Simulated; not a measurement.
The numbers below are computed, except where a source is named.
Question: The mean radii <r> (bohr) of the occupied orbitals of an atom or ion are listed with their occupations. Level of theory: non-relativistic Kohn-Sham, PBE, spin-polarised, spherical densities, point nucleus (a radial shooting solver on a logarithmic mesh with Libxc functionals).

orbital  occ.      <r>
1s down     1  0.01425
1s up       1  0.01425
2s up       1  0.05933
2s down     1  0.05933
2p up       3  0.04995
2p down     3  0.04995
3s up       1   0.1461
3s down     1   0.1461
3p up       3   0.1381
3p down     3   0.1381
3d up       5   0.1190
3d down     5   0.1190
4s up       1   0.3042
4s down     1   0.3042
4p up       3   0.3015
4p down     3   0.3015
4d up       5   0.2934
4d down     5   0.2934
4f up       7   0.2727
4f down     7   0.2727
5s up       1   0.6044
5s down     1   0.6045
5p up       3   0.6220
5p down     3   0.6220
5d up       5   0.6667
5d down     5   0.6665
6s up       1    1.338
6s down     1    1.328
5f up       7   0.8180
5f down     7   0.8135
6p up       3    1.483
6p down     3    1.472
6d up       4    2.130
7s up       1    3.733
7s down     1    4.017

Name the element and its charge. Open shells, if any, are filled with parallel spins first.

Answer: Z = 106, seaborgium, charge 0: Sg in [Rn] 5f14 6d4 7s2. The 1s radius gives Z: for a bare nucleus <r> = 1.5/Z, 0.01415 bohr for Z = 106, and screening makes it slightly larger (0.01425 here). The occupations add up to 106, and the charge is Z minus that.

Run time: the calculation behind this took 3.9 s on one thread (processor not recorded).
